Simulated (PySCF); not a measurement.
Magnetic shielding above rings: a mixed set.

Probes without a nucleus sit at each ring's centroid and 1 Å off its mean plane on both sides; NICS is minus the shielding there, NICSzz its component along the normal. Level: GIAO PBE0/pcSseg-1 (PySCF, non-relativistic, gas phase) on the GFN2-xTB geometries, one conformer each. Atom numbers follow the mapped SMILES.

**Question.** Order these rings by mean NICS(1)zz, lowest (most negative) first (ppm).
A. ring C4–S5–C6–C7–S8 in `[F:1][CH:2]([F:3])[CH:4]1[S:5][CH2:6][CH2:7][S:8]1`
B. ring C3–C4–C6 in `[CH3:1][O:2][C:3]1=[C:4]([F:5])[C@@H:6]1[F:7]`
C. ring C3–C4–C5–C6–S7 in `[PH2:1][SiH2:2][c:3]1[cH:4][cH:5][cH:6][s:7]1`
D. ring C4–C5–O6–C7–C9 in `[CH3:1][CH:2]([CH3:3])[c:4]1[cH:5][o:6][c:7]([O-:8])[cH:9]1` (charge -1)
E. ring C3–S4–C5–C6–C7 in `[cH:1]1[cH:2][c:3]2[s:4][cH:5][cH:6][c:7]2[nH:8]1`
F. ring C2–C3–C4–S6–C7–S8 in `[F:1][C@@H:2]1[CH2:3][C@@H:4]([F:5])[S:6][CH2:7][S:8]1`
G. ring C2–C3–O4–C5–C6 in `[CH3:1][C:2]1=[CH:3][O:4][CH2:5][C:6]1([F:7])[F:8]`

**Answer.** C (-28.1), E (-22.9), D (-14.9), B (-9.8), A (-6.0), G (-3.9), F (3.7).

| SMILES | ring | NICS(0) | NICS(1) | NICS(1)zz | HOMA | rms pucker (Å) | ring atoms with four or more neighbours |
| --- | --- | --- | --- | --- | --- | --- | --- |
| P[SiH2]c1cccs1 | 5-membered ring with S; formal bonds all aromatic | -12.6 | -11.8 | -28.1 | 0.80 | 0.00 | 0 |
| c1cc2sccc2[nH]1 | 5-membered ring with S; formal bonds all aromatic | -12.0 | -10.1 | -22.9 | 0.80 | 0.00 | 0 |
| CC(C)c1coc([O-])c1 | 5-membered ring with O; formal bonds all aromatic | -9.6 | -6.5 | -14.9 | -0.03 | 0.00 | 0 |
| COC1=C(F)[C@@H]1F | 3-membered carbocycle; formal bonds 1 double, 2 single | -36.0 | -6.9 | -9.8 | – | 0.00 | 1 |
| FC(F)C1SCCS1 | 5-membered ring with 2 S; formal bonds all single | -11.4 | -5.7 | -6.0 | – | 0.23 | 3 |
| CC1=COCC1(F)F | 5-membered ring with O; formal bonds 1 double, 4 single | -4.3 | -3.2 | -3.9 | – | 0.00 | 2 |
| F[C@@H]1C[C@@H](F)SCS1 | 6-membered ring with 2 S; formal bonds all single | -3.4 | -2.2 | 3.7 | – | 0.32 | 4 |

NICS(0) gives another order. The isotropic NICS(1) gives another order. HOMA uses Krygowski's 1993 parameters; it is left out where a ring has a four-coordinate atom, a triple bond, no multiple bond or a kind of bond without parameters. NICS(1) and NICS(1)zz are means over the two faces.

Run times: 7 timed runs behind this (PBE0/pcSseg-1 NMR shielding; inputs of 11 to 18 atoms) took 9.8 to 46 s of wall time each (median 34 s), on one thread of various Arm Neoverse and Intel Xeon processors (where recorded). Some hosts were shared with other jobs, which can slow a run.
